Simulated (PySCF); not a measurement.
## The third ionisation energy along the noble gases

Calculated with PySCF 2.14 from differences of total energies of unrestricted determinants, without spin-orbit coupling. Values in eV. The last column holds reference values (NIST; (s) semi-empirical, (t) theoretical, else measured). Unmarked ones compare directly (S terms, centres of terms, or small fine structure); those marked * lie between the lowest fine-structure levels and include a spin-orbit shift.

```csv
element,configurations,UHF,MP2 (valence),CCSD (valence),CCSD(T) (valence),PBE,PBE0,reference
"Ne (aug-cc-pCVTZ-DK with one added diffuse shell each of s, p, d, f type, spin-free X2C)",[He] 2s2 2p4 → [He] 2s2 2p3,61.805,63.029,63.060,63.079,63.865,63.715,63.423 *
"Ar (aug-cc-pCVTZ-DK with one added diffuse shell each of s, p, d, f type, spin-free X2C)",[Ne] 3s2 3p4 → [Ne] 3s2 3p3,39.388,40.215,40.328,40.356,40.730,40.728,40.735 ± 0.012 (s) *
"Rn (aug-cc-pwCVTZ-DK3 with one added diffuse shell each of s, d, f type, spin-free X2C)",[Xe] 4f14 5d10 6s2 6p4 → [Xe] 4f14 5d10 6s2 6p3,27.541,28.204,28.337,28.361,28.687,28.695,29.4 ± 1 (s) *
```

For Rn a determinant mixes LS terms or the coupling is close to jj, so these rows are model values.

"Valence" correlates the outer s and p shells and, in groups 3 to 12 and the f block, the outer d or f shell, open or full, or the next shell where the ion has no valence electron left; the wider scheme adds the next inner shell.
